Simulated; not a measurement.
Other settings, tried on C₄H₄MgO₁₀²⁻ (relaxed from a model of cis-[Mg(H2O)2(ox)2]2-, whose bonding it doesn't keep).

```yaml
crystal:
  periodic: [false, false, false]
  atoms:
    - {symbol: C, position_ang: [-2.137056, 1.818933, 0.547626]}
    - {symbol: C, position_ang: [-0.851763, 2.727681, 0.294919]}
    - {symbol: C, position_ang: [0.455229, -2.735176, -0.751036]}
    - {symbol: C, position_ang: [0.865475, -1.843043, -2.007015]}
    - {symbol: Mg, position_ang: [0.032823, 0.000599, 0.037992]}
    - {symbol: O, position_ang: [-0.260506, -0.492255, 2.361621]}
    - {symbol: O, position_ang: [2.366141, 0.532211, 0.056175]}
    - {symbol: O, position_ang: [-1.907302, 0.530541, 0.472820]}
    - {symbol: O, position_ang: [-3.222500, 2.346878, 0.804045]}
    - {symbol: O, position_ang: [-0.932285, 3.956684, 0.365100]}
    - {symbol: O, position_ang: [0.225102, 2.035984, 0.031595]}
    - {symbol: O, position_ang: [0.034460, -2.031111, 0.266163]}
    - {symbol: O, position_ang: [0.557682, -3.963672, -0.797455]}
    - {symbol: O, position_ang: [1.276659, -2.383751, -3.037164]}
    - {symbol: O, position_ang: [0.738137, -0.552729, -1.814119]}
    - {symbol: H, position_ang: [-0.186510, -1.388991, 1.942731]}
    - {symbol: H, position_ang: [-1.144660, -0.186287, 2.030153]}
    - {symbol: H, position_ang: [2.164310, 0.205429, -0.859068]}
    - {symbol: H, position_ang: [1.926564, 1.422063, 0.054908]}
basis:
  gaussian: {orbitals: "6-31G*"}
total_charge: -2
hamiltonian: {xc: {name: r2SCAN}}
accuracy: high
scf: {omitted_lower_state_checks: [starts]}
output: {forces: true}
```

```sh
$ dft run in.yaml --threads 4 --pin off --events-out ev --progress --plain --max-ram 9574MiB
```

It prints (some lines left out):

```
Functional definition: r2SCAN
  name "r2SCAN"
  cite "Furness, Kaplan, Ning, Perdew & Sun, J. Phys. Chem. Lett. 11, 8208 (2020) doi:10.1021/acs.jpclett.0c02405"
  cite "Furness, Kaplan, Ning, Perdew & Sun, J. Phys. Chem. Lett. 11, 9248 (2020) doi:10.1021/acs.jpclett.0c03077"
  parent r2scan
  parameter k0 = 0.174
  parameter k1 = 0.065
  parameter a1 = 4.9479
  exchange = r2scan_x(k0 = k0, k1 = k1, a1 = a1)
  correlation = r2scan_c
these checks for a lower state are left out or cut short: starts
5275 factors; integrals over basis functions are off by at most 6.5e-8 eV
mean field evaluation 1: about -30106.4062 eV, gradient 9.7e1 eV
mean field evaluation 2: about -30027.5551 eV, gradient 2.3e2 eV
mean field evaluation 4: about -30122.0480 eV, gradient 1.9e1 eV
mean field evaluation 8: about -30122.7275 eV, gradient 4.5e-1 eV
mean field evaluation 16: about -30122.7302 eV, gradient 2.9e-4 eV
mean field -30122.73019640 eV, -1106.9899167978 hartree, gradient 4.6e-8 eV, S^2 0.000000; 0 other end points of the search recorded, 0 dependent functions left out
the calculation of the forces begins
reference -30122.73019798 eV, -1106.9899168559 hartree; 61, 61 occupied and 176, 176 virtual orbitals, 5275 factors
Total energy: -30122.73019798 eV, -1106.9899168559 hartree
Atom 0 at    -2.137056     1.818933     0.547626 Å, force     0.065044    -0.020310    -0.009180 eV/Å
Atom 1 at    -0.851763     2.727681     0.294919 Å, force     0.012827    -0.108106    -0.016227 eV/Å
Atom 2 at     0.455229    -2.735176    -0.751036 Å, force    -0.020261     0.107974     0.008494 eV/Å
Atom 3 at     0.865475    -1.843043    -2.007015 Å, force    -0.017681     0.021577     0.063474 eV/Å
Atom 4 at     0.032823     0.000599     0.037992 Å, force     0.057143     0.001291     0.065288 eV/Å
Atom 5 at    -0.260506    -0.492255     2.361621 Å, force    -0.271743    -0.223367    -0.339168 eV/Å
Atom 6 at     2.366141     0.532211     0.056175 Å, force    -0.301721     0.212622    -0.319139 eV/Å
Atom 7 at    -1.907302     0.530541     0.472820 Å, force     0.006420     0.147700    -0.036201 eV/Å
Atom 8 at    -3.222500     2.346878     0.804045 Å, force     0.190975    -0.088185    -0.039787 eV/Å
Atom 9 at    -0.932285     3.956684     0.365100 Å, force     0.009472    -0.209615    -0.006011 eV/Å
Atom 10 at     0.225102     2.035984     0.031595 Å, force    -0.219886     0.050905     0.022888 eV/Å
Atom 11 at     0.034460    -2.031111     0.266163 Å, force     0.053670    -0.053735    -0.213874 eV/Å
Atom 12 at     0.557682    -3.963672    -0.797455 Å, force    -0.011126     0.209568     0.004344 eV/Å
Atom 13 at     1.276659    -2.383751    -3.037164 Å, force    -0.067018     0.090014     0.181527 eV/Å
Atom 14 at     0.738137    -0.552729    -1.814119 Å, force    -0.034376    -0.148895     0.004070 eV/Å
Atom 15 at    -0.186510    -1.388991     1.942731 Å, force     0.028465     0.283519     0.177604 eV/Å
Atom 16 at    -1.144660    -0.186287     2.030153 Å, force     0.255164    -0.010516     0.125027 eV/Å
Atom 17 at     2.164310     0.205429    -0.859068 Å, force     0.088238     0.017196     0.269228 eV/Å
Atom 18 at     1.926564     1.422063     0.054908 Å, force     0.176393    -0.279636     0.057643 eV/Å
Dipole moment:     0.304039     0.005666     0.349234 e Å
Checks for a lower state left out: starts
```

Hardware: 4 threads of Arm Neoverse V1 on a shared host. Wall time 49 s, peak host memory 1.7 GiB.

The 6-31G sets use Cartesian d functions. A multiply charged anion in the gas phase is held together partly by the finite basis. The highest occupied level of an anion often lies above zero with these methods, and sets without diffuse functions describe the outer electron poorly.

The dipole of an ion depends on the origin.
